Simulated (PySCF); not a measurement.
Screening by computed properties: pick the candidate that meets the target.

Each SMILES stands for a single optimised conformer of the isolated species, non-relativistic unless stated; the electronic structure was computed with PySCF and density fitting.

Dipoles, sizes and rotational constants follow the conformer. The torsions of the flexible species, by atom-mapped SMILES:
- `[CH3:1][C:2]([CH3:3])([CH3:4])[n:5]1[n:6][cH:7][cH:8][n:9]1`: C1–C2–N5–N6 16°
- `[CH:1]#[C:2][CH2:3][Si@@H:4]1[CH2:5][C@@H:6]([C:7]#[N:8])[SiH2:9]1`: C2–C3–Si4–C5 56°
- `[CH2:1]=[C:2]([F:3])[c:4]1[cH:5][n:6][cH:7][s:8]1`: C1–C2–C4–C5 180°
- `[CH3:1][CH:2]([CH3:3])[P@@H:4](=[S:5])[CH:6]1[CH2:7][CH2:8]1`: C1–C2–P4–S5 59°, C2–P4–C6–C7 -144°
- `[CH3:1][O:2][c:3]1[cH:4][cH:5][c:6]([O:7][CH3:8])[n:9][cH:10]1`: C1–O2–C3–C4 180°, C5–C6–O7–C8 180°

The conformers of `CO[SiH2]OCOC(=O)O[SiH3]` aren't listed.

Question: Wanted: smallest rotational constant between 0.74 GHz and 1.1 GHz (GFN2-xTB) and dipole moment below 3 D (PBE0/pcSseg-1), at GFN2-xTB geometries. Which candidate meets both?
A. `CC(C)[P@@H](=S)C1CC1`
B. `CC(C)(C)N1N=CC=N1`
C. `N#C[C@@H]1C[Si@H]([SiH2]1)CC#C`
D. `C=C(F)c1cncs1`

Answer: D. Computed values:
```csv
species,smallest rotational constant,dipole moment
N#C[C@@H]1C[Si@H]([SiH2]1)CC#C,0.676 GHz,4.76 D
CC(C)[P@@H](=S)C1CC1,0.809 GHz,4.51 D
C=C(F)c1cncs1,1.017 GHz,2.13 D
CC(C)(C)N1N=CC=N1,1.206 GHz,0.61 D
```

Question: Wanted: HOMO energy above -6.6 eV (PBE0/pcSseg-1) and HOMO–LUMO gap below 7.8 eV (PBE0/pcSseg-1), at GFN2-xTB geometries. Which candidate meets both?
A. `CO[SiH2]OCOC(=O)O[SiH3]`
B. `COc1ccc(OC)nc1`
C. `CC(C)(C)n1nccn1`
D. `C=C(F)c1cncs1`
E. `C(C#C)[Si@H]1[SiH2][C@H](C#N)C1`

Answer: B. Computed values:
```csv
species,HOMO energy,HOMO–LUMO gap
CO[SiH2]OCOC(=O)O[SiH3],-8.07 eV,7.99 eV
C(C#C)[Si@H]1[SiH2][C@H](C#N)C1,-7.79 eV,7.03 eV
CC(C)(C)n1nccn1,-7.49 eV,7.64 eV
C=C(F)c1cncs1,-7.01 eV,5.21 eV
COc1ccc(OC)nc1,-6.18 eV,5.53 eV
```

Cost: 6 timed runs behind this (PBE0/pcSseg-1 NMR shielding; inputs of 12 to 21 atoms) took 37 s to 2.8 min of wall time each (median 78 s), on one thread of various Arm Neoverse and Intel Xeon processors (where recorded). Some hosts were shared with other jobs, which can slow a run.
